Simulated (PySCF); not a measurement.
Identify the compound

Molecular formula: C3H11NOSi2. Simulated spectra:

1H NMR (600 MHz, computed): δ 3.26 (s, 3H), 2.39 (s, 3H), 0.53 (s, 3H), 0.29 (br s, 2H).

13C{1H} NMR (computed): δ 247.4 (C), 39.7 (CH3), 4.0 (CH3).

Method: NMR shieldings at PBE0/pcSseg-1/GIAO, geometry: GFN2-xTB, in PySCF 2.14.0 with density-fitted response routines (equivalent nuclei averaged, a single conformation, no solvent, relativity neglected).

References, each an isolated molecule treated in the same way: TMS for 1H, 13C.

**Question.** Which of these isomers gave the spectra?
A. CC(=O)[Si@](C)(N)[SiH3]
B. C=C(C)[Si@H](N)O[SiH3]
C. O[Si@@H]1C[SiH2]CCN1

**Answer.** A. 

The formula gives 1 degree of unsaturation (no ring in the answer). 3 carbon signals for 3 carbons: no two carbons are equivalent. Carbon types of the structure: 1 × C, 2 × CH3, leaving 5 H on heteroatoms. δC 247.4: carbonyl carbon. δC 39.7: methyl carbon α to a carbonyl; the adjacent C=O deshields it moderately. δC 4.0: methyl carbon bonded to Si; an electropositive neighbour leaves it electron-rich and shielded. δH 2.39: hydrogen on a methyl carbon α to a carbonyl; α to C=O. δH 0.29: hydrogen on a nitrogen bonded to Si; labile proton, position sensitive to the medium.

The others: C=C(C)[Si@H](N)O[SiH3] would give 5 signals for carbon-bound and other non-exchanging H, not 3; O[Si@@H]1C[SiH2]CCN1 would give 9 signals for carbon-bound and other non-exchanging H, not 3.

Exchangeable OH/NH protons stand at their gas-phase positions; hydrogen bonding in a real sample shifts them, mostly to higher δ. Shifts are as computed. Against solution values, carbons near 30 ppm lie about +3 ppm off and those near 130 ppm about +5 ppm. Of 1309 compounds with measured shifts, 239 miss one by over three times the rms of a fit or turn the order of signals round; such compounds aren't used in these exercises. No couplings were computed; multiplicities are counted from neighbouring protons, with m where these are inequivalent, close in shift, in a saturated or five-membered ring or joined by F or P, and br s for small geminal =CH2 splittings.

Run times: 3 timed runs behind this (PBE0/pcSseg-1 NMR shielding; inputs of 18 atoms) took 34 to 61 s of wall time each, on one thread of Arm Neoverse N1 or Arm Neoverse V1. The hosts were shared, so the times are rough.
